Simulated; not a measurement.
Reactions of AlFH$_{3}$NO, SMILES `[NH2][Al]([OH])[F]`.

Isolated molecules relaxed with PBE0-D4/def2-TZVP; ΔE leaves out vibrations. CCSD(T)/CBS is the MP2 limit (def2-TZVPP, def2-QZVPP) plus CCSD(T) − MP2 in def2-TZVPP, frozen cores. This one scheme is used for every species. Functionals use def2-TZVPP. No spin–orbit coupling; open shells (•) take unrestricted orbitals. def2 core potentials past Kr. For Se, Sn, Te, W outer-core shells are correlated without core-valence functions, which leaves a few kJ/mol of doubt a bond. Scalar relativity is left out up to krypton. One conformer a species, not always the lowest.

```
                                                                                                 reaction  CCSD(T)/CBS(def2) (eV)
                                                `[NH2][Al]([OH])[F]` + CH₃SH → `C[S][Al]([NH2])[F]` + H₂O                    0.27
                                                 `[NH2][Al]([OH])[F]` + `COC` → `[NH2][AlH][OH]` + `COCF`                    2.37
    `[NH2][Al]([OH])[F]` + `[NH2][Sn]([F])([F])[SeH]` → `[NH2][Al]([NH2])[OH]` + `[F][Sn]([F])([F])[SeH]`                       ?
                                                 `[NH2][Al]([OH])[F]` + H₂Se → `[OH][Al]([F])[SeH]` + NH₃                   -0.32
                                                         `[NH2][Al]([OH])[F]` → `[NH2][Al][F]`• + `[OH]`•                    5.79
                                                 `[NH2][Al]([OH])[F]` + H₂Te → `[OH][Al]([F])[TeH]` + NH₃                   -0.30
`[NH2][Al]([OH])[F]` + `[CH3][W](=[NH])(=[NH])[OH]` → `[CH3][Al]([OH])[F]` + `[NH]=[W](=[NH])([NH2])[OH]`                       ?
```

**Question.** Fill in the missing values. (Estimate.)

**Answer.** Computed: `[NH2][Al]([OH])[F]` + `[NH2][Sn]([F])([F])[SeH]` → `[NH2][Al]([NH2])[OH]` + `[F][Sn]([F])([F])[SeH]`: +0.68 eV; `[NH2][Al]([OH])[F]` + `[CH3][W](=[NH])(=[NH])[OH]` → `[CH3][Al]([OH])[F]` + `[NH]=[W](=[NH])([NH2])[OH]`: +0.08 eV.

Largest T1 diagnostic: 0.020, for `[CH3][W](=[NH])(=[NH])[OH]`.

Wall-clock times of runs on species here (2 to 11 atoms): PBE0-D4/def2-TZVPP single point (20 runs), 0.2 to 5.5 s each; MP2/def2-QZVPP single point (12 runs), 6.5 to 34 s each; PBE0-D4/def2-TZVP relaxation (20 runs), 0.8 s to 2.2 min each; PBE0-D4/def2-TZVP vibrational analysis (19 runs), 0.8 s to 4 min each. They ran on 2 to 4 threads of various AMD EPYC, Arm Neoverse and Intel Xeon processors (where recorded). Some hosts were shared, so the times are rough. The program was a development build.
